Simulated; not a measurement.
Stepwise reaction of `[F][In]([F])[SH]` with methanol, as a gas-phase model of exchange steps in deposition or etching. ΔE in kJ/mol.

Computed with an electronic-structure code on PBE0-D4/def2-TZVP structures; ΔE is electronic, products minus reactants. CCSD(T)/CBS adds triple-zeta CCSD(T) − MP2 to the extrapolated MP2 energy (def2 sets, frozen cores). This one scheme is used for every species. DFT in def2-TZVPP. B3LYP here is the variant with VWN-RPA as its local correlation; programs differ in this. def2 core potentials past Kr. For In outer-core shells are correlated without core-valence functions, which leaves a few kJ/mol of doubt a bond. One conformer a species, not always the lowest.

| step | reaction | PBE-D4 | B3LYP-D4 | ωB97M-V | CCSD(T)/CBS |
| --- | --- | --- | --- | --- | --- |
| 1 | `[F][In]([F])[SH]` + CH₃OH → `C[O][In]([F])[SH]` + H–F | 31.9 | 33.7 | 34.9 | 24.3 |
| 2 | `C[O][In]([F])[SH]` + CH₃OH → `C[O][In]([SH])[O]C` + H–F | 39.8 | 41.6 | 43.5 | 32.8 |

Question: By hand: ΔE of the 2 steps together at CCSD(T)/CBS.

Answer: (24.3) + (32.8) = 57.1 kJ/mol, or 28.5 kJ/mol a step.

In ΔE each step is higher than the one before. All are uphill at CCSD(T)/CBS. PBE-D4 differs from CCSD(T)/CBS by 7.0 to 7.6 kJ/mol a step. Isolated molecules leave out the surface, adducts and barriers. Largest T1 diagnostic: 0.016.

Wall-clock times of runs on species here: PBE0-D4/def2-TZVP vibrational analysis (5 runs), 1.2 s to 2.4 min each. They ran on 2 to 4 threads of various AMD EPYC, Arm Neoverse and Intel Xeon processors (where recorded), plus one NVIDIA H100 GPU for one of the runs. Some shared hosts and GPUs; development build.
